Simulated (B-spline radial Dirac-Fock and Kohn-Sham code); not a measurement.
**Th⁷⁺: non-radiative channels of the 4p1/2 vacancy**

System: thorium as Th⁷⁺ in the configuration [Xe] 4f14 5d10 6s2 6p3.

Method: a relativistic independent-particle model: LDA orbitals of the hole state, radiative multipoles to third order, Auger rates from the Coulomb interaction with a continuum orbital, Dirac-Fock energies. Computed with an atomic code on a B-spline grid. Kinetic energies are configuration averages from the vacuum level; the two-hole energies are estimated from single-hole states.

```csv
transition,kinetic energy (eV),width (meV),share (%)
N2-N3O5,3.09,353,4.3
N2-N5N6,17.69,675,8.2
N2-N5N7,29.37,185,2.3
N2-N4O1,40.36,738,9.0
N2-N5O1,78.14,115,1.4
N2-N4O2,–,591,7.2
N2-N5O2,–,484,5.9
N2-N4O3,152.5,771,9.4
N2-N4O4,250.7,426,5.2
N2-N4O5,257.6,646,7.9
N2-N4P1,315.7,163,2.0
N2-N6N7,362.4,223,2.7
N2-N6O2,–,394,4.8
N2-N7O2,–,607,7.4
N2-N6O4,624.6,116,1.4
N2-N7O4,633.7,250,3.0
```

A dash stands for an energy that rests on an unreliable hole state.

Coster-Kronig rates are the weakest part of this model and often come out 1.5 to 2.5 times too large. The listed channels hold 82 % of the non-radiative rate. Summed by principal shells, of 8.19 eV in all: NNO 73.9 %, NNN 13.9 %, NNP 7.3 %, NOO 4.3 %, NOP 0.6 %.
